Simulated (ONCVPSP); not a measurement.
**uranium: excitation energies, all-electron against ONCV**

* Element: U
* Generator: ONCVPSP 4.0.1
* Type: optimised norm-conserving Vanderbilt (ONCV)
* Functional: PBE
* Relativity: fully relativistic
* Frozen core: [Xe] 4f14 5d10
* Valence charge: 14
* Reference configuration: 5f3 6s2 6p6 6d1 7s1.75 7p0.25
* Partial waves: 6s+7s: rc 2.70 bohr, ncon 4, nbas 7, qcut 3.3 1/bohr, 2 projectors; 6p+7p: rc 2.85 bohr, ncon 4, nbas 7, qcut 5.6 1/bohr, 3 projectors, debl 2.9 Ha; 6d: rc 4.00 bohr, ncon 4, nbas 9, qcut 3.4 1/bohr, 3 projectors, debl 1.7 Ha; 5f: rc 1.35 bohr, ncon 4, nbas 8, qcut 8.9 1/bohr, 2 projectors, debl 2.2 Ha
* Local potential: polynomial inside 1.20 bohr (lpopt 5, dvloc0 3 Ha)
* Core correction: Teter function, fcfact 5.5, rcfact 1.15

Open shells are filled in proportion to 2j + 1.

Energies are relative to the spin-unpolarised reference configuration 5f3 6s2 6p6 6d1 7s1.75 7p0.25; without spin polarisation the order of configurations can differ from experiment.

```csv
valence configuration,charge,ΔE all-electron (eV),error AE − PS (meV)
5f3 6s2 6p6 6d1 7s2 7p0,0,-0.762,-0.1
5f3 6s2 6p5 6d1 7s2 7p0,+1,27.613,-39
```

Question: What are ΔE and the potential's error for 5f3 6s2 6p6 6d1 7s1 7p0?

Answer: ΔE = 5.953 eV all-electron; the error (AE − PS) is -0.9 meV.

Question: What are ΔE and the potential's error for 5f3 6s2 6p6 6d1 7s0 7p0?

Answer: ΔE = 18.001 eV all-electron; the error (AE − PS) is -9.1 meV.

Levels in the configuration 5f3 6s2 6p6 6d1 7s1 7p0:

```tsv
level	all-electron (eV)	pseudo (eV)
5f j=7/2	-8.883	-8.904
5f j=5/2	-9.720	-9.740
6s j=1/2	-53.663	-53.692
6p j=3/2	-27.088	-27.088
6p j=1/2	-35.964	-35.972
6d j=5/2	-7.641	-7.637
6d j=3/2	-8.227	-8.223
7s j=1/2	-9.292	-9.295
```

Note: ghosts flagged at negative energy: s at -102.8 eV; GHOST(+) flagged for p3/2 at 71.5 eV, p1/2 at 110.1 eV, d5/2 at 144.6 eV, d3/2 at 321.6 eV. A true bound ghost makes a file unfit for plane-wave use.

The ONCVPSP run behind this took 15 s of wall time on one thread (processor not recorded).
